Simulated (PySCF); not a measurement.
BeH2O. Atoms are numbered in the order given.

```xyz
4

Be    -0.0301     0.8599     0.0000
H     -0.0650     2.1851     0.0000
O      0.0766    -0.5354     0.0000
H     -0.4278    -1.3414     0.0000
```

The structure is a stationary point at B3LYP-D3(BJ)/def2-TZVPD.

All values below come from PySCF with r2SCAN/def2-TZVPD.

ESP charges are fitted to the potential on shells at 1.4 to 2.0 van der Waals radii. Atomic charges (e):

```csv
atom,meta-Löwdin,IAO,ESP fit
Be1,1.23,1.38,0.62
H2,-0.45,-0.53,-0.30
O3,-1.14,-1.25,-0.71
H4,0.37,0.39,0.39
```
